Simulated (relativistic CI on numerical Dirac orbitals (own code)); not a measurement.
Electric-dipole transitions in Lv⁴⁺

These numbers are calculated, not measured: Dirac-Coulomb-Breit CI, orbitals from a KLI potential per configuration, model QED, valence Slater integrals scaled by 0.85, P86 correlation energy added to each configuration (own radial code, finite nucleus).

CI space (outside the closed core [Rn] 5f14): 6d10.7s2, 6d10.7s.7p, 6d10.7s.7d, 6d9.7s2.7p, 6d9.7s2.6f, 6d10.7s.7f, 6d10.7s.8s, 6d10.7s.6f, 6d10.7s.8p, 6d10.7p.7d, 6d9.7s2.8s, 6d9.7s2.7d, 6d10.7s.9s, 6d10.7s.8d, 6d9.7s2.8p, 6d10.7s.9p, 6d10.7s.5g, 6d10.7s.10s, 6d10.7s.9d, 6d10.7s.8f, 6d10.7p2, 6d9.7p3, 6d9.6f.7p2, 6d10.7d2, 6d9.7p.7d2, 6d9.6f.7d2, 6d10.6f2, 6d9.6f2.7p, 6d9.6f3, 6d10.6f.7p, 6d10.7f2, 6d9.7p.7f2, 6d9.6f.7f2, 6d10.8s2, 6d9.7p.8s2, 6d9.6f.8s2, 6d10.7p.7f, 6d9.7p2.7f, 6d9.6f.7p.7f. Double excitations out of closed p, d and f shells are left out; levels of such configurations are missing from the list, as are those of other unlisted configurations, and high levels can miss mixing partners. These lack a partner that the ground configuration has and come out too high: 6d9.7s2.8s, 6d9.7s2.7d, 6d9.7s2.8p.

| λ vac (Å) | Lower | Upper | A (s⁻¹) | gf | Branching (%) |
| --- | --- | --- | --- | --- | --- |
| 231.10 | 6d10.7s2 1S_0 [1] | 6d9.7s2.6f 1P°_1 [126] | 4.92e+11 | 1.18e+01 | n/a |
| 233.73 | 6d10.7s2 1S_0 [1] | 6d9.7s2.8p 3D°_1 [123] | 4.39e+10 | 1.08e+00 | 95.4 |
| 275.42 | 6d10.7s2 1S_0 [1] | 6d9.7s2.6f 3D°_1 [60] | 5.00e+10 | 1.71e+00 | n/a |
| 436.79 | 6d10.7s2 1S_0 [1] | 6d9.7s2.7p 1P°_1 [13] | 1.73e+10 | 1.49e+00 | 100.0 |
| 479.15 | 6d10.7s.7p 3P°_1 [3] | 6d10.7s.7d 1D_2 [30] | 8.42e+09 | 1.45e+00 | 45.9 |
| 490.92 | 6d9.7s2.7p 3P°_2 [4] | 6d9.7s2.7d 3D_2 [40] | 1.13e+10 | 2.03e+00 | 71.5 |
| 496.06 | 6d9.7s2.7p 3F°_2 [7] | 6d9.7s2.7d 3G_3 [74] | 1.47e+10 | 3.80e+00 | 90.3 |
| 497.12 | 6d9.7s2.7p 3F°_3 [5] | 6d9.7s2.7d 3F_3 [42] | 8.37e+09 | 2.17e+00 | 52.5 |
| 500.67 | 6d9.7s2.7p 3P°_2 [4] | 6d9.7s2.7d 3S_1 [37] | 1.52e+10 | 1.71e+00 | 90.8 |
| 503.20 | 6d10.7s.7p 3P°_0 [2] | 6d10.7s.7d 3D_1 [22] | 1.33e+10 | 1.51e+00 | 77.0 |
| 504.18 | 6d9.7s2.7p 3F°_3 [5] | 6d9.7s2.7d 3G_4 [39] | 1.51e+10 | 5.17e+00 | 92.8 |
| 505.10 | 6d10.7s.7p 1P°_1 [8] | 6d10.7s.8d 1D_2 [73] | 1.05e+10 | 2.01e+00 | 60.9 |
| 516.08 | 6d10.7s.6f 3F°_4 [26] | 6d10.6f.7p 3G_5 [143] | 1.33e+10 | 5.83e+00 | n/a |
| 519.63 | 6d10.7s.7p 3P°_1 [3] | 6d10.7s.7d 3D_2 [23] | 1.58e+10 | 3.21e+00 | 92.7 |
| 524.57 | 6d10.7s2 1S_0 [1] | 6d9.7s2.7p 3D°_1 [9] | 1.11e+10 | 1.38e+00 | 100.0 |
| 529.88 | 6d10.7s.7d 3D_2 [23] | 6d10.7p.7d 3F°_3 [132] | 1.61e+10 | 4.73e+00 | 76.6 |
| 538.04 | 6d10.7s.7d 3D_3 [25] | 6d10.7p.7d 3F°_4 [135] | 1.47e+10 | 5.75e+00 | 99.6 |
| 829.29 | 6d9.7s2.7p 3F°_4 [11] | 6d9.7s2.7d 3G_5 [46] | 8.37e+09 | 9.49e+00 | 100.0 |
| 832.00 | 6d10.7s.7p 1P°_1 [8] | 6d10.7s.7d 1D_2 [30] | 5.82e+09 | 3.02e+00 | 31.8 |
| 835.90 | 6d9.7s2.7p 1D°_2 [12] | 6d9.7s2.7d 3D_3 [49] | 4.17e+09 | 3.06e+00 | 51.2 |
| 836.85 | 6d9.7s2.7p 1D°_2 [12] | 6d9.7s2.7d 1D_2 [48] | 4.94e+09 | 2.59e+00 | 59.8 |
| 839.05 | 6d9.7s2.7p 3F°_3 [16] | 6d9.7s2.7d 3G_4 [86] | 7.05e+09 | 6.70e+00 | 97.0 |
| 844.74 | 6d9.7s2.7p 3D°_2 [19] | 6d9.7s2.7d 3F_3 [92] | 5.27e+09 | 3.94e+00 | 72.2 |
| 853.15 | 6d10.7s.7p 3P°_2 [6] | 6d10.7s.7d 3D_3 [25] | 7.01e+09 | 5.35e+00 | 89.6 |
| 854.06 | 6d9.7s2.7p 3D°_3 [14] | 6d9.7s2.7d 3F_4 [50] | 5.70e+09 | 5.61e+00 | 70.2 |
| 859.29 | 6d9.7s2.7p 3D°_3 [14] | 6d9.7s2.7d 3D_3 [49] | 3.68e+09 | 2.86e+00 | 45.3 |
| 956.37 | 6d9.7s2.7p 3F°_4 [11] | 6d9.7s2.8s 3D_3 [33] | 3.87e+09 | 3.71e+00 | 40.9 |
| 985.71 | 6d10.7s.6f 3F°_4 [26] | 6d10.7s.5g 3G_5 [96] | 4.59e+09 | 7.36e+00 | 94.7 |
| 1725.3 | 6d9.7s2.8s 3D_3 [33] | 6d9.7s2.8p 3F°_4 [81] | 1.49e+09 | 6.00e+00 | 70.0 |
| 2234.6 | 6d10.7s.8p 3P°_2 [35] | 6d10.7s.8d 3D_3 [72] | 1.17e+09 | 6.13e+00 | 34.2 |

Terms are leading LS components. Brackets give the number of a level in order of energy, since labels repeat. The list gives strong lines, with weight on those to low levels, without lines whose two gauges differ by over a factor of 2.5, among the lowest 150 of 6184 levels, so that lines to higher ones, which can be the strongest, are missing. Levels whose partners in the same complex of configurations lie outside the list can be far off, and so can their lines. Rates are taken at the computed energies, electric ones in the length gauge.

At this charge configurations can still be misplaced by up to about 7 % of their energy. Levels and lines within the n = 5 or 6 shells can be off by up to 10 % or somewhat more, and those that change n by about 2 %, since core polarisation is missing.

LS names give the leading component of a level, which can be under half, so a name can repeat, a term be missing and a line seem to break the LS rules.

Time and hardware: the run behind this took 14 s of wall time on one thread of Intel Xeon Platinum 8488C (Sapphire Rapids). The host was shared with other jobs.
